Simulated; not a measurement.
The first iterations of a band of AlClH4OS (8 atoms, charge 0, multiplicity 1).

All numbers below come from RKS B3LYP-D4/6-31G*.

```yaml
movable_images: 9
climbing_image: yes
spring: 5.0 eV/Å²
optimiser: quadratic models (default)
start_path: through a guess of the saddle point
force_threshold: 0.05 eV/Å
iteration_limit: 60
end_points: relaxed
```

First end point:

```xyz
8
Properties=species:S:1:pos:R:3
Al 0.019 0.040 0.241
O 0.032 -0.735 1.778
H -0.793 -1.070 2.151
H 1.308 -0.049 -0.659
Cl -1.905 0.306 -0.677
S 0.293 2.505 0.963
H 1.170 2.306 1.970
H -0.772 2.569 1.788
```

Last end point:

```xyz
8
Properties=species:S:1:pos:R:3
Al 0.105 0.620 0.191
O -0.395 -0.180 1.968
H -1.255 -0.636 1.913
H 1.425 -0.109 -0.259
Cl -1.748 0.105 -0.774
S 0.189 2.740 0.898
H 1.533 2.757 1.039
H -0.502 0.576 2.579
```

| iteration | highest image above the first end (eV) | largest band force component (eV/Å) |
| --- | --- | --- |
| 1 | 2.251 | 5.525 |
| 2 | 1.063 | 2.251 |
| 3 | 0.573 | 1.068 |
| 4 | 0.413 | 0.675 |
| 5 | 0.440 | 0.622 |
| 6 | 0.453 | 1.079 |

**Question.** Does the band converge within its limit, and where does its top end?

**Answer.** The forces met the threshold. It ended after 18 iterations with the highest image 0.352 eV above the first end. A vibrational analysis at the climbing image gives one clearly imaginary mode, 976i cm⁻¹: a first-order saddle point. The orbitals stay closed-shell, which can raise the energy where a bond breaks towards radicals; this wasn't checked here.

Time of the run: 5.4 min on 1 thread of Intel(R) Xeon(R) 6975P-C (Granite Rapids) (shared host), peak memory 0.18 GiB.
